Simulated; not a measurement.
`[CH3][Ti]([CH3])([Cl])[Cl]` + HCl → `[CH3][Ti]([Cl])([Cl])[Cl]` + CH₄  (ligand exchange at a Ti–C bond)

Computed with an electronic-structure code on PBE0-D4/def2-TZVP structures; ΔE is electronic, products minus reactants. CBS: MP2 limit from def2 TZ/QZ plus the TZ coupled-cluster correction, frozen cores. This one scheme is used for every species. Functionals use def2-TZVPP. For Ti outer-core shells are correlated without core-valence functions, which leaves a few kJ/mol of doubt a bond. Scalar relativity is left out up to krypton.

```json
{"level": "r2SCAN-D4", "ΔE (kJ/mol)": "-200.5"}
{"level": "ωB97X-V", "ΔE (kJ/mol)": "-189.0"}
{"level": "HF/def2-SVP", "ΔE (kJ/mol)": "-192.5"}
{"level": "CCSD/def2-SVP", "ΔE (kJ/mol)": "-191.2"}
```

(1) What does CCSD(T)/CBS give? (An estimate is asked.)

Largest T1 diagnostic among the species: 0.022, so the coupled-cluster value is less sure than usual.

Answers

(1) The calculation gave: -191.3 kJ/mol. The listed levels differ from it by -9.2, 2.3, -1.2, 0.1 kJ/mol.

From PBE to PBE0 (25 % exact exchange), in def2-TZVPP and without D4, ΔE moves by +4.2 kJ/mol. At CCSD(T), def2-SVP lies −9.6 kJ/mol from the extrapolated value and def2-TZVPP −0.2 kJ/mol. Leaving LDA and LC-ωPBE aside and taking each functional with its dispersion term where it has one, the values, not all of them listed here, spread over 14.8 kJ/mol, from B2PLYP to ωB97M-V.

CCSD(T)/CBS has its own doubt, a few kJ/mol and more with outer-core shells, so smaller differences from it don't rank the levels.

Wall times of runs on species here (2 to 11 atoms): PBE0-D4/def2-TZVPP single point (4 runs), 0.2 to 4.3 s each; CCSD(T)/def2-SVP single point (4 runs), 0.1 to 7 s each; wB97M-V/def2-TZVPP single point (4 runs), 0.8 to 14 s each; CCSD(T)/def2-TZVPP single point (4 runs), 0.25 s to 3.8 min each. They ran on 2 to 4 threads of AMD EPYC 7R43 or Intel Xeon 6975P-C (where recorded). Some hosts were shared, so the times are rough. The program was a development build.
